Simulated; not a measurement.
All-electron atom: Rf II in [Rn] 5f14 6d1 7s2 (the NIST ground configuration).

Method: scalar-relativistic Kohn-Sham, XLYP, spin-polarised, spherical densities, finite nucleus; open shells are filled with parallel spins first (spin-orbit coupling, left out, can overturn this in heavy ions); Fermi nuclear charge, rms radius 5.95 fm (estimated from 0.836 A^(1/3) + 0.57 fm); computed with a radial shooting solver on a logarithmic mesh with Libxc functionals.

Energy parts (eV):
| part | energy |
|---|---|
| total | -1046654.37 |
| kinetic | 1309109.60 |
| electron-nucleus | -2720521.34 |
| Hartree | 380959.59 |
| exchange-correlation | -16202.22 |

Orbitals (lengths in bohr, moments of r in powers of bohr):
| orbital | occ. | eigenvalue (eV) | <1/r> |
|---|---|---|---|
| 1s down | 1 | -157673.8 | 156.3 |
| 1s up | 1 | -157673.8 | 156.3 |
| 2s up | 1 | -30991.72 | 36.93 |
| 2s down | 1 | -30991.70 | 36.93 |
| 2p up | 3 | -24423.67 | 28.36 |
| 2p down | 3 | -24423.65 | 28.36 |
| 3s up | 1 | -8127.260 | 13.40 |
| 3s down | 1 | -8127.258 | 13.40 |
| 3p up | 3 | -6352.296 | 11.05 |
| 3p down | 3 | -6352.293 | 11.05 |
| 3d up | 5 | -5098.177 | 10.07 |
| 3d down | 5 | -5098.168 | 10.07 |
| 4s up | 1 | -2220.387 | 5.875 |
| 4s down | 1 | -2220.376 | 5.875 |
| 4p up | 3 | -1643.867 | 4.963 |
| 4p down | 3 | -1643.857 | 4.963 |
| 4d up | 5 | -1165.897 | 4.466 |
| 4d down | 5 | -1165.885 | 4.466 |
| 4f up | 7 | -695.2018 | 4.123 |
| 4f down | 7 | -695.1910 | 4.123 |
| 5s up | 1 | -531.9452 | 2.745 |
| 5s down | 1 | -531.9181 | 2.745 |
| 5p up | 3 | -344.6484 | 2.303 |
| 5p down | 3 | -344.6269 | 2.303 |
| 5d up | 5 | -177.6354 | 1.943 |
| 5d down | 5 | -177.6150 | 1.943 |
| 6s up | 1 | -85.4518 | 1.171 |
| 6s down | 1 | -85.2807 | 1.173 |
| 6p up | 3 | -41.7099 | 0.8894 |
| 6p down | 3 | -41.3590 | 0.8920 |
| 5f up | 7 | -25.6847 | 1.406 |
| 5f down | 7 | -25.5876 | 1.409 |
| 7s up | 1 | -12.6159 | 0.4147 |
| 7s down | 1 | -12.1974 | 0.4103 |
| 6d up | 1 | -9.5353 | 0.5223 |
| 6d down | 0 | -9.0594 | 0.5190 |

The highest occupied level is 6d up at -9.535 eV. The density falls to 0.001 e/bohr^3 at r = 4.56 bohr.

Cost: the calculation behind this needed 0.6 s of wall time on one thread (processor not recorded).
